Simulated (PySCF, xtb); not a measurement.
C6H6O, SMILES C=C=C1C=COC1. The values are those of a single conformer.

Harmonic wavenumbers (cm⁻¹) from GFN2-xTB run with xtb at its own minimum, in rising order: 121, 142, 232, 343, 505, 506, 538, 598, 791, 793, 827, 859, 874, 950, 982, 985, 1048, 1127, 1147, 1161, 1230, 1270, 1338, 1451, 1462, 1618, 2074, 2901, 2933, 3050, 3051, 3140, 3187.

**Question.** What does B3LYP-D3(BJ)/def2-SVP run with PySCF give at its own minimum? (The exact figures need the calculation; the answer reports its results.)

**Answer.** 99, 160, 220, 391, 534, 535, 568, 635, 776, 830, 870, 886, 918, 972, 1001, 1002, 1060, 1172, 1193, 1202, 1276, 1310, 1398, 1468, 1488, 1648, 2062, 3045, 3085, 3095, 3161, 3235, 3269. Paired by order, the mean absolute difference is 44 cm⁻¹ and the zero-point energies are 61.8 and 63.7 kcal/mol.
